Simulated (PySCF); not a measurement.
Family: molecular n-dopants and donors. All species are isolated molecules in the gas phase. Each species was relaxed from one start; no search for lower structures was made at this level. Strings in code marks are SMILES.

The S1 excitation (TDA) from two functionals at the same geometries (B3LYP-D3(BJ)/def2-SVP), both in PySCF: PBE-D3(BJ)/def2-SVP and CAM-B3LYP-D3(BJ)/def2-SVP. Excitations are Tamm–Dancoff values on a coarser integration grid. The basis has no diffuse functions, so Rydberg states are missing or too high.

```tsv
species	CAM-B3LYP-D3(BJ)/def2-SVP (eV)
TTF `C1=CSC(=C2SC=CS2)S1`	3.15
dihydrodimethylphenazine `CN1c2ccccc2N(C)c2ccccc21`	3.88
dipyranylidene `C1=CC(=C2C=COC=C2)C=CO1`	3.48
```

**Question.** What does PBE-D3(BJ)/def2-SVP give for each?

**Answer.** 
- TTF `C1=CSC(=C2SC=CS2)S1`: 2.27
- dihydrodimethylphenazine `CN1c2ccccc2N(C)c2ccccc21`: 3.11
- dipyranylidene `C1=CC(=C2C=COC=C2)C=CO1`: 2.63
Over these rows, drawn at random from the members with no instability flagged (it was tested for open shells, ions and some series alone), PBE minus CAM-B3LYP-D3(BJ): mean -0.83 eV, from -0.87 eV to -0.77 eV.
